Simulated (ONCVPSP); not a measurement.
# Cutoff test, U, ONCV

- Element: U (Z = 92)
- Generator: ONCVPSP 4.0.1
- Type: optimised norm-conserving Vanderbilt (ONCV)
- Functional: PBEsol
- Relativity: scalar-relativistic
- Frozen core: [Xe] 4f14 5d10
- Valence charge: 14
- Reference configuration: 5f3 6s2 6p6 6d1 7s2
- Partial waves: 6s+7s: rc 2.60 bohr, ncon 4, nbas 7, qcut 5.6 1/bohr, 2 projectors; 6p: rc 2.45 bohr, ncon 3, nbas 7, qcut 6.5 1/bohr, 2 projectors, debl 3 Ha; 6d: rc 4.00 bohr, ncon 4, nbas 9, qcut 4.7 1/bohr, 2 projectors, debl 3.4 Ha; 5f: rc 1.65 bohr, ncon 5, nbas 9, qcut 11.6 1/bohr, 2 projectors, debl 3.1 Ha
- Local potential: polynomial inside 1.50 bohr (lpopt 4, dvloc0 6 Ha)
- Core correction: none

Problem. For each optimised wave give the share of its norm inside rc, the residual kinetic energy above qcut (Ha) and the cutoffs (Ha) for errors of 10, 1, 0.1 and 0.01 mHa per electron.

Solution.

| wave | norm inside rc | residual KE | 10 mHa | 1 mHa | 0.1 mHa | 0.01 mHa |
| --- | --- | --- | --- | --- | --- | --- |
| 6s | 0.980 | 1.1e-07 | 6.4 | 9.1 | 11.0 | 12.7 |
| 7s | 0.119 | 1.8e-07 | 5.2 | 8.8 | 11.2 | 13.0 |
| 6p | 0.858 | 5.4e-08 | 8.6 | 12.4 | 15.1 | 17.1 |
| p projector 2 | 0.133 | 1.7e-07 | 9.7 | 13.5 | 16.1 | 18.3 |
| 6d | 0.751 | 2.8e-10 | 3.4 | 4.9 | 6.3 | 7.4 |
| d projector 2 | 0.200 | 6.2e-07 | 6.1 | 8.4 | 9.4 | 10.5 |
| 5f | 0.681 | 1.6e-07 | 38.5 | 47.0 | 53.8 | 59.0 |
| f projector 2 | 0.117 | 2.2e-06 | 40.2 | 49.8 | 57.1 | 63.3 |

The occupied waves need 47 Ha and 54 Ha for 1 and 0.1 mHa. 1 of 4 tests not solved or not reliable.

Run time: the ONCVPSP run behind this needed 6.5 s of wall time on one thread (processor not recorded).
